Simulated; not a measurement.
C2H4AlNO, relaxed with RKS PBE0-D4/def2-TZVP from a PBE-D4/def2-SVP geometry. The force threshold is 0.005 eV/Å; the program also tests the step.

Charge 0, multiplicity 1.

Start:

```xyz
9

N    -0.574   -0.320    1.538
C    -0.158   -0.088    0.266
C     1.070    0.394   -0.209
Al    0.244    0.147   -1.873
O    -1.078   -0.394   -0.701
H    -0.008   -0.026    2.329
H    -1.550   -0.569    1.691
H     1.918    0.684    0.420
H     0.137    0.172   -3.461
```

```tsv
step	energy (eV)	largest force (eV/Å)	largest move (Å)
1	-12266.2024	0.757	0.000
2	-12266.2484	0.377	0.026
3	-12266.2589	0.115	0.017
4	-12266.2596	0.067	0.005
5	-12266.2598	0.057	0.004
6	-12266.2600	0.022	0.004
7	-12266.2601	0.019	0.003
8	-12266.2602	0.044	0.020
9	-12266.2603	0.012	0.004
10	-12266.2604	0.003	0.001
```

End:

```xyz
9

N    -0.556   -0.353    1.524
C    -0.139   -0.097    0.266
C     1.061    0.389   -0.206
Al    0.220    0.140   -1.844
O    -1.054   -0.400   -0.698
H    -0.023   -0.003    2.298
H    -1.534   -0.534    1.661
H     1.893    0.674    0.417
H     0.132    0.184   -3.417
```

Hardware: 2 threads of an Arm Neoverse V1 on a shared host. Wall time 52 s, peak host memory 0.43 GiB.
